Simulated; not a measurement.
Geometry optimisation of cis-Mo(NH3)2(CO)4 (C₄H₆MoN₂O₄).

```yaml
crystal:
  periodic: [false, false, false]
  atoms:
    - {symbol: Mo, position_ang: [-0.310480, 0.001460, -0.313840]}
    - {symbol: N, position_ang: [-0.230000, -0.000970, 2.032110]}
    - {symbol: H, position_ang: [-1.136040, -0.365740, 2.313510]}
    - {symbol: H, position_ang: [-0.136640, 0.931250, 2.425920]}
    - {symbol: H, position_ang: [0.486060, -0.598440, 2.438570]}
    - {symbol: C, position_ang: [-0.327960, -0.009700, -2.246130]}
    - {symbol: O, position_ang: [-0.367590, -0.017290, -3.389230]}
    - {symbol: N, position_ang: [2.033860, -0.010520, -0.211040]}
    - {symbol: H, position_ang: [2.327200, 0.394630, -1.095920]}
    - {symbol: H, position_ang: [2.420340, -0.948920, -0.158270]}
    - {symbol: H, position_ang: [2.436640, 0.549140, 0.536930]}
    - {symbol: C, position_ang: [-2.242370, 0.025710, -0.351430]}
    - {symbol: O, position_ang: [-3.384890, 0.042150, -0.404340]}
    - {symbol: C, position_ang: [-0.317450, 1.956120, -0.354910]}
    - {symbol: O, position_ang: [-0.410860, 3.088420, -0.462290]}
    - {symbol: C, position_ang: [-0.364120, -1.952800, -0.331840]}
    - {symbol: O, position_ang: [-0.475690, -3.084510, -0.427810]}
basis:
  gaussian: {orbitals: def2-SVP}
hamiltonian: {xc: pbe, dispersion: d4}
scf: {lower_state_search: "off"}
output: {orbitals: {seedname: orbitals}}
relax: {f_tol: 0.03, max_steps: 70}
```

```sh
$ dft run in.yaml --threads 2 --pin off --events-out ev --progress --plain --max-ram 32768MiB --backend cuda --devices 0, --max-vram 18GiB
```

Output, abridged:

```
Functional definition: PBE
  name "PBE"
  cite "Perdew, Burke & Ernzerhof, Phys. Rev. Lett. 77, 3865 (1996) doi:10.1103/PhysRevLett.77.3865"
  parent pbe
  parameter kappa = 0.804
  parameter beta = 0.06672455060314922
  exchange = pbe_x(kappa = kappa, mu = beta*pi^2/3)
  correlation = pbe_c(beta = beta)
these checks for a lower state are left out or cut short: stability, starts, cluster_reference, orbital_swaps, neighbouring_geometries, increment
mean field -17245.94000573 eV, -633.7766054926 hartree, gradient 8.8e-7 eV, S^2 0.000000; 0 other end points of the search recorded, 0 dependent functions left out
the calculation of the forces begins
relax step   1: F+E_penalty+E_count = -17246.51478820 eV  Δ(F+E_penalty+E_count) = +0.000e0 eV  max|allowed force component| = 3.456e0 eV/Å  Δτ_max = 0.0000 Å  (29 SCF iters, accepted)
these checks for a lower state are left out or cut short: stability, starts, cluster_reference, orbital_swaps, neighbouring_geometries, increment
mean field -17246.34954078 eV, -633.7916556280 hartree, gradient 1.4e-6 eV, S^2 0.000000; 0 other end points of the search recorded, 0 dependent functions left out
the calculation of the forces begins
relax step   2: F+E_penalty+E_count = -17246.90364415 eV  Δ(F+E_penalty+E_count) = -3.889e-1 eV  max|allowed force component| = 4.252e-1 eV/Å  Δτ_max = 0.1352 Å  (24 SCF iters, accepted)
these checks for a lower state are left out or cut short: stability, starts, cluster_reference, orbital_swaps, neighbouring_geometries, increment
mean field -17246.35913834 eV, -633.7920083318 hartree, gradient 1.5e-6 eV, S^2 0.000000; 0 other end points of the search recorded, 0 dependent functions left out
the calculation of the forces begins
relax step   3: F+E_penalty+E_count = -17246.91570328 eV  Δ(F+E_penalty+E_count) = -1.206e-2 eV  max|allowed force component| = 1.901e-1 eV/Å  Δτ_max = 0.0434 Å  (23 SCF iters, accepted)
these checks for a lower state are left out or cut short: stability, starts, cluster_reference, orbital_swaps, neighbouring_geometries, increment
mean field -17246.36246350 eV, -633.7921305295 hartree, gradient 2.9e-6 eV, S^2 0.000000; 0 other end points of the search recorded, 0 dependent functions left out
the calculation of the forces begins
relax step   4: F+E_penalty+E_count = -17246.91927712 eV  Δ(F+E_penalty+E_count) = -3.574e-3 eV  max|allowed force component| = 9.109e-2 eV/Å  Δτ_max = 0.0218 Å  (24 SCF iters, accepted)
these checks for a lower state are left out or cut short: stability, starts, cluster_reference, orbital_swaps, neighbouring_geometries, increment
mean field -17246.36382356 eV, -633.7921805106 hartree, gradient 2.9e-6 eV, S^2 0.000000; 0 other end points of the search recorded, 0 dependent functions left out
the calculation of the forces begins
relax step   5: F+E_penalty+E_count = -17246.92053325 eV  Δ(F+E_penalty+E_count) = -1.256e-3 eV  max|allowed force component| = 2.610e-2 eV/Å  Δτ_max = 0.0223 Å  (23 SCF iters, accepted)
these checks for a lower state are left out or cut short: stability, starts, cluster_reference, orbital_swaps, neighbouring_geometries, increment
mean field -17246.36448630 eV, -633.7922048657 hartree, gradient 2.8e-6 eV, S^2 0.000000; 0 other end points of the search recorded, 0 dependent functions left out
the calculation of the forces begins
relax step   6: F+E_penalty+E_count = -17246.92108097 eV  Δ(F+E_penalty+E_count) = -5.477e-4 eV  max|allowed force component| = 3.191e-2 eV/Å  Δτ_max = 0.0271 Å  (23 SCF iters, accepted)
these checks for a lower state are left out or cut short: stability, starts, cluster_reference, orbital_swaps, neighbouring_geometries, increment
mean field -17246.36482000 eV, -633.7922171289 hartree, gradient 2.8e-6 eV, S^2 0.000000; 0 other end points of the search recorded, 0 dependent functions left out
the calculation of the forces begins
relax step   7: F+E_penalty+E_count = -17246.92138399 eV  Δ(F+E_penalty+E_count) = -3.030e-4 eV  max|allowed force component| = 4.176e-2 eV/Å  Δτ_max = 0.0262 Å  (23 SCF iters, accepted)
these checks for a lower state are left out or cut short: stability, starts, cluster_reference, orbital_swaps, neighbouring_geometries, increment
mean field -17246.36514731 eV, -633.7922291575 hartree, gradient 2.9e-6 eV, S^2 0.000000; 0 other end points of the search recorded, 0 dependent functions left out
the calculation of the forces begins
relax step   8: F+E_penalty+E_count = -17246.92165794 eV  Δ(F+E_penalty+E_count) = -2.740e-4 eV  max|allowed force component| = 7.433e-2 eV/Å  Δτ_max = 0.0515 Å  (22 SCF iters, accepted)
these checks for a lower state are left out or cut short: stability, starts, cluster_reference, orbital_swaps, neighbouring_geometries, increment
mean field -17246.36537117 eV, -633.7922373842 hartree, gradient 2.0e-6 eV, S^2 0.000000; 0 other end points of the search recorded, 0 dependent functions left out
the calculation of the forces begins
relax step   9: F+E_penalty+E_count = -17246.92197505 eV  Δ(F+E_penalty+E_count) = -3.171e-4 eV  max|allowed force component| = 4.781e-2 eV/Å  Δτ_max = 0.0115 Å  (24 SCF iters, accepted)
these checks for a lower state are left out or cut short: stability, starts, cluster_reference, orbital_swaps, neighbouring_geometries, increment
mean field -17246.36574406 eV, -633.7922510878 hartree, gradient 2.8e-6 eV, S^2 0.000000; 0 other end points of the search recorded, 0 dependent functions left out
the calculation of the forces begins
relax step  10: F+E_penalty+E_count = -17246.92237991 eV  Δ(F+E_penalty+E_count) = -4.049e-4 eV  max|allowed force component| = 2.158e-2 eV/Å  Δτ_max = 0.0385 Å  (23 SCF iters, accepted)
these checks for a lower state are left out or cut short: stability, starts, cluster_reference, orbital_swaps, neighbouring_geometries, increment
mean field -17246.36544781 eV, -633.7922402007 hartree, gradient 1.7e-6 eV, S^2 0.000000; 0 other end points of the search recorded, 0 dependent functions left out
the calculation of the forces begins
relax step  11: F+E_penalty+E_count = -17246.92196267 eV  Δ(F+E_penalty+E_count) = +4.172e-4 eV  max|allowed force component| = 1.063e-1 eV/Å  Δτ_max = 0.0715 Å  (23 SCF iters, rejected (line search))
these checks for a lower state are left out or cut short: stability, starts, cluster_reference, orbital_swaps, neighbouring_geometries, increment
mean field -17246.36597696 eV, -633.7922596467 hartree, gradient 2.8e-6 eV, S^2 0.000000; 0 other end points of the search recorded, 0 dependent functions left out
the calculation of the forces begins
relax step  12: F+E_penalty+E_count = -17246.92270577 eV  Δ(F+E_penalty+E_count) = -3.259e-4 eV  max|allowed force component| = 1.103e-2 eV/Å  Δτ_max = 0.0350 Å  (23 SCF iters, accepted)
these checks for a lower state are left out or cut short: stability, starts, cluster_reference, orbital_swaps, neighbouring_geometries, increment
mean field -17246.36465238 eV, -633.7922109693 hartree, gradient 1.9e-6 eV, S^2 0.000000; 0 other end points of the search recorded, 0 dependent functions left out
the calculation of the forces begins
relax step  13: F+E_penalty+E_count = -17246.92114315 eV  Δ(F+E_penalty+E_count) = +1.563e-3 eV  max|allowed force component| = 1.586e-1 eV/Å  Δτ_max = 0.0994 Å  (23 SCF iters, rejected (line search))
these checks for a lower state are left out or cut short: stability, starts, cluster_reference, orbital_swaps, neighbouring_geometries, increment
mean field -17246.36612432 eV, -633.7922650618 hartree, gradient 2.0e-6 eV, S^2 0.000000; 0 other end points of the search recorded, 0 dependent functions left out
the calculation of the forces begins
relax step  14: F+E_penalty+E_count = -17246.92282752 eV  Δ(F+E_penalty+E_count) = -1.217e-4 eV  max|allowed force component| = 1.426e-2 eV/Å  Δτ_max = 0.0180 Å  (24 SCF iters, accepted)
Total energy: -17246.92290603 eV, -633.8127264122 hartree
Atom 0 at    -0.300228     0.001459    -0.303645 Å, force    -0.009048     0.007880    -0.005319 eV/Å
Atom 1 at    -0.225800     0.021117     2.042012 Å, force    -0.000501    -0.001032    -0.012575 eV/Å
Atom 2 at    -1.015679    -0.549087     2.370694 Å, force    -0.004917    -0.004461     0.003627 eV/Å
Atom 3 at    -0.368961     0.959854     2.435174 Å, force    -0.002300     0.005650     0.000916 eV/Å
Atom 4 at     0.612143    -0.366526     2.497722 Å, force     0.009118    -0.002700     0.006620 eV/Å
Atom 5 at    -0.303278    -0.027920    -2.263041 Å, force     0.002640    -0.004525     0.002987 eV/Å
Atom 6 at    -0.304814    -0.045931    -3.437273 Å, force    -0.000021     0.001500    -0.002406 eV/Å
Atom 7 at     2.044149    -0.030779    -0.206530 Å, force    -0.014259    -0.001671    -0.001438 eV/Å
Atom 8 at     2.386669     0.575864    -0.962617 Å, force     0.003551     0.005287    -0.005640 eV/Å
Atom 9 at     2.429655    -0.964846    -0.393947 Å, force     0.002787    -0.006961    -0.003037 eV/Å
Atom 10 at     2.495017     0.307833     0.654950 Å, force     0.006436     0.002811     0.010867 eV/Å
Atom 11 at    -2.259244     0.042585    -0.327297 Å, force     0.003009    -0.001961     0.001372 eV/Å
Atom 12 at    -3.433285     0.067340    -0.341246 Å, force    -0.002339     0.000523     0.000425 eV/Å
Atom 13 at    -0.340381     2.030741    -0.414165 Å, force     0.005387     0.000029     0.002307 eV/Å
Atom 14 at    -0.434035     3.189271    -0.542921 Å, force    -0.001752    -0.000916    -0.000990 eV/Å
Atom 15 at    -0.423014    -2.026885    -0.354127 Å, force     0.003901     0.000299     0.003422 eV/Å
Atom 16 at    -0.558903    -3.184101    -0.453755 Å, force    -0.001693     0.000248    -0.001138 eV/Å
Dipole moment:     1.426734    -0.007565     1.440797 e Å
Checks for a lower state left out: stability, starts, cluster_reference, orbital_swaps, neighbouring_geometries, increment
```

It took 49 s on 2 threads of AMD EPYC 7R13 on a shared host and a share (18 GiB) of an NVIDIA H100 80GB HBM3, peak host memory 0.85 GiB.

In the def2 sets Mo takes a core potential; there is no spin–orbit coupling.
